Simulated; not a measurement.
`[F][SnH]([F])[F]` + `OC(F)(F)F` → `[F][SnH]([F])[O]C(F)(F)F` + H–F  (ligand exchange at the Sn–F bond)

Computed with an electronic-structure code on PBE0-D4/def2-TZVP structures; ΔE is electronic, products minus reactants. CCSD(T)/CBS is the MP2 limit (def2-TZVPP, def2-QZVPP) plus CCSD(T) − MP2 in def2-TZVPP, frozen cores. This one scheme is used for every species. DFT in def2-TZVPP. B3LYP here is the variant with VWN-RPA as its local correlation; programs differ in this. Elements past krypton have def2 core potentials. For Sn outer-core shells are correlated without core-valence functions, which leaves a few kJ/mol of doubt a bond. Each species was taken in one conformer, which may not be the lowest.

```tsv
level	ΔE (kJ/mol)
PBE-D4	29.6
PBE	35.6
B3LYP	36.5
SCS-MP2/def2-TZVPP	22.5
```

(1) What does CCSD(T)/CBS give? (Best estimate.)

Largest T1 diagnostic among the species: 0.015.

Answers

(1) The calculation gave: +19.6 kJ/mol. The listed levels differ from it by 10.0, 16.0, 16.9, 2.9 kJ/mol.

In def2-TZVPP, CCSD(T) changes the Hartree–Fock value by −14.7 kJ/mol (the triples alone add −1.8 kJ/mol) and MP2 changes it by −16.2 kJ/mol. The D4 term adds −9.5 kJ/mol with B3LYP and −5.4 kJ/mol with PBE0; it sums over pairs of atoms, weighted by their polarisabilities, and B3LYP, whose exchange is more repulsive, gets the larger term. From PBE to PBE0 (25 % exact exchange), in def2-TZVPP and without D4, ΔE moves by −3.1 kJ/mol.

CCSD(T)/CBS has its own doubt, a few kJ/mol and more with outer-core shells, so smaller differences from it don't rank the levels.

Wall-clock times of runs on species here (2 to 6 atoms): CCSD(T)/def2-QZVPP single point, 0.75 s; PBE0-D4/def2-TZVP vibrational analysis (3 runs), 1.2 to 60 s each. They ran on 2 threads (processor not recorded). The program was a development build.
